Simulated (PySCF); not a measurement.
HgI (SMILES [I][Hg]), doublet, at a GFN2-xTB geometry (such geometries of metal compounds can be far from the true shape) (the spin is typed, not shown lowest) (core potentials on Hg, I).

Here is a job for PySCF.
```python
from pyscf import gto, scf, dft

mol = gto.M(
    atom='''
Hg   -0.000000   -0.000000   -1.184662
I     0.000000    0.000000    1.788169
''',
    basis='def2-svpd',
    ecp={'Hg': 'def2-svpd', 'I': 'def2-svpd'},
    charge=0,
    spin=1,
    verbose=4,
)

mf = dft.UKS(mol)
mf.xc = 'wb97x'
mf.grids.atom_grid = (99, 590)
mf.grids.prune = None
mf.kernel()
```

### Question
What number of basis functions does WB97X/def2-SVPD (PySCF) give?

### Answer
70

### Question
Give the HOMO energy at the level WB97X/def2-SVPD.

### Answer
-9.05 eV

### Question
What is the computed <S^2> (WB97X/def2-SVPD)?

### Answer
0.762

### Question
What dipole moment does WB97X/def2-SVPD give?

### Answer
2.57 D

### Question
Predict the total energy from WB97X/def2-SVPD.

### Answer
-451.2751 Eh

### Question
Estimate the nuclear repulsion energy that WB97X/def2-SVPD returns for this input.

### Answer
89.0022 Eh

These values belong to the state on which the SCF converged, which isn't shown to be the lowest.
